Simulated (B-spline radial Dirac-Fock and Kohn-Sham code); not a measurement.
**Neutral livermorium: differential elastic cross section for electrons at 3 keV**

These are calculated numbers from an atomic code on a B-spline grid; the model is relativistic (Dirac) partial waves in the static field of the Dirac-Fock atom with Furness-McCarthy exchange, without polarisation or absorption potentials.

Input of the calculation (task.json; shells as n, l, electrons):

```json
{"items": [{
  "Z": 116,
  "q": 0,
  "cfg": [[1, 0, 2], [2, 0, 2], [2, 1, 6], [3, 0, 2], [3, 1, 6], [3, 2, 10], [4, 0, 2], [4, 1, 6], [4, 2, 10], [4, 3, 14], [5, 0, 2], [5, 1, 6], [5, 2, 10], [5, 3, 14], [6, 0, 2], [6, 1, 6], [6, 2, 10], [7, 0, 2], [7, 1, 4]],
  "A": 293,
  "rrms": 6.1226,
  "do": "elastic",
  "energies": [[3000, 0]],
  "theta": [0, 1, 2, 3, 5, 7, 10, 15, 20, 25, 30, 40, 50, 60, 70, 80, 90, 100, 110, 120, 130, 140, 150, 160, 170, 180]
}]}
```

Run with: `python xray2_run.py task.json out`

| θ (°) | dσ/dΩ (Å²/sr) | Sherman function |
| --- | --- | --- |
| 0 | 102 | 0.000 |
| 1 | 92.1 | 0.000 |
| 2 | 69.8 | 0.000 |
| 3 | 47.2 | 0.000 |
| 5 | 19.3 | 0.000 |
| 7 | 8.31 | -0.001 |
| 10 | 2.92 | -0.004 |
| 15 | 0.916 | -0.011 |
| 20 | 0.429 | -0.001 |
| 25 | 0.242 | 0.031 |
| 30 | 0.152 | 0.062 |
| 40 | 0.0676 | 0.008 |
| 50 | 0.0360 | -0.196 |
| 60 | 0.0290 | -0.107 |
| 70 | 0.0260 | 0.187 |
| 80 | 0.0163 | 0.410 |
| 90 | 0.00576 | 0.242 |
| 100 | 0.00701 | -0.634 |
| 110 | 0.0200 | -0.257 |
| 120 | 0.0277 | -0.043 |
| 130 | 0.0174 | 0.133 |
| 140 | 0.00175 | 0.800 |
| 150 | 0.0113 | -0.275 |
| 160 | 0.0596 | -0.112 |
| 170 | 0.121 | -0.045 |
| 180 | 0.149 | 0.000 |

Problem. What integrated cross sections go with this distribution?

Solution. The total elastic cross section is 2.31 Å², the first transport cross section 0.312 Å² and the second, weighted with (3/2) sin²θ, 0.335 Å². The mean deflection is ⟨1 − cos θ⟩ = 0.135, and 5.5 % of the collisions scatter beyond 90°.

On this grid of angles the cross section has minima near 90°, 140°.
